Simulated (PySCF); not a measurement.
**Correlation energy of At³⁺ (astatine, charge +3)**

[Xe] 4f14 5d10 6s2 6p2, high-spin 3P determinant. All numbers are calculated (PySCF 2.14, scalar relativity by spin-free X2C-1e, in x2c-TZVPPall with one added diffuse shell each of s, p, d, f type (12s8p7d4f, 99 functions)). Frozen: [Xe] 4f14 5d10; 4 electrons correlated.

```tsv
level	correlation energy (mhartree)
CCSD	-48.94
(T)	-0.71
CCSD(T)	-49.65
```

Diagnostics: T1 = 0.0041, D1 = 0.0103, largest double amplitude 0.068.

Problem. Is a single reference adequate?

Solution. Yes, within this model without spin-orbit coupling: T1 lies below 0.03 and no double amplitude reaches 0.07.

Spin-orbit coupling is strong in this species, so the high-spin LS determinant is a model state.
